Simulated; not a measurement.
Consider the formal exchange of groups at the Se–Si bond: `C[Si]1([SeH])CO1` + `[CH2]1[AlH][SiH2]1` → `[SeH][SiH]1[CH2][AlH]1` + `C[SiH]1CO1`.

Calculated with an electronic-structure code (gas phase, PBE0-D4/def2-TZVP geometries, no zero-point term in ΔE). CCSD(T)/CBS is the MP2 limit (def2-TZVPP, def2-QZVPP) plus CCSD(T) − MP2 in def2-TZVPP, frozen cores. For Se outer-core shells are correlated without core-valence functions, which leaves a few kJ/mol of doubt a bond. Scalar relativity is left out up to krypton. Each species was taken in one conformer, which may not be the lowest.

```csv
level,ΔE (kJ/mol)
HF/def2-TZVPP,4.3
CCSD/def2-TZVPP,5.1
```

(1) What does CCSD(T)/CBS give? (Best estimate.)

Largest T1 diagnostic among the species: 0.013.

Answers

(1) The program gave: +3.7 kJ/mol. The listed levels differ from it by 0.6, 1.4 kJ/mol.

CCSD(T)/CBS has its own doubt, a few kJ/mol and more with outer-core shells, so smaller differences from it don't rank the levels.

Wall-clock times of runs on species here: PBE0-D4/def2-TZVP vibrational analysis (2 runs), 74 s to 2.3 min each. They ran on 2 threads of Arm Neoverse V1 or Arm Neoverse V2. Shared hosts; development build.
